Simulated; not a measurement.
One start relaxed at several levels (unnamed code in def2-TZVP; the program runs unrestricted): [ZnBr2]+, multiplicity 2.

```xyz
3

Zn     0.0140     0.0205    -0.0111
Br    -0.2137     1.7454    -1.4071
Br     0.1998    -1.7659     1.4181
```
Charge +1, spin multiplicity 2.

Bonds are judged by distance (1.2 times the sum of covalent radii, 1.32 for bridging hydrogen, 1.5 where pieces are held stiffly; atoms across a flat four-ring of two O, N, S or halogen bridges, and doubly bridged s-block atoms, are not joined).

The multiplicity alone is fixed; the levels may sit in different spatial states.

```csv
level,first stationary point,lowering from it (kcal/mol),final structure,point group,Br–Zn bonds (Å),lowest mode (cm⁻¹),"rough cost (core-s, shared machine)"
PBE,minimum,0.0,"same bonds, linear",D∞h,2.266,63,500
r2SCAN,minimum,0.0,"same bonds, linear",D∞h,2.245,65,700
B3LYP (VWN5),minimum,0.0,"same bonds, linear",D∞h,2.274,60,2000
PBE0,minimum,0.0,"same bonds, linear",D∞h,2.253,59,800
```

No other multiplicity that converged ends lower.
PBE, r2SCAN: At the end point <S²> = 0.75.
B3LYP (VWN5), PBE0: At the end point <S²> = 0.76.
